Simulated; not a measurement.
Results of a calculation; reference values are marked as such.
Effect of the nuclear size on neutral hassium, [Rn] 5f14 6d6 7s2. Code: a radial shooting solver on a logarithmic mesh with Libxc functionals. Model: Dirac Kohn-Sham, PBE, spin-unpolarised, spherical densities, finite nucleus; open shells are shared between the two j in proportion to 2j + 1; Fermi nuclear charge, rms radius 5.97 fm. The rms radius is varied about that value; shifts are against it.

rms radius (fm)  total energy shift (eV)  density at nucleus (e/bohr^3)  1s1/2 shift (meV)  2s1/2 shift (meV)  6s1/2 shift (meV)  6p1/2 shift (meV)  7s1/2 shift (meV)  6d5/2 shift (meV)  7p1/2 (empty) shift (meV)
5.0119                              -534                      2.849e+07            -194000             -39400               -172              -15.3              -15.9               7.07                       1.32
5.7637                              -115                      2.533e+07             -41700              -8450              -37.0              -3.31              -3.40               1.52                      0.283
5.9666                                 0                       2.46e+07              0.000              0.000              0.000              0.000              0.000              0.000                      0.000
6.2411                               156                      2.368e+07              56800              11500               50.4               4.52               4.63              -2.07                     -0.385
7.2972                               767                      2.075e+07             279000              56400                247               22.4               22.7              -10.2                      -1.88

Slopes of the eigenvalues against <r^2> in GHz/fm^2, as finite differences over the two radii next to the reference (eigenvalue slopes, not the field-shift constants of lines): 1s1/2 4150000, 2s1/2 842000, 6s1/2 3690, 6p1/2 330, 7s1/2 339, 6d5/2 -151, 7p1/2 (empty) -28.2.

Time and hardware: 5 timed runs behind this needed 0.18 s of wall time each, on one thread (processor not recorded).
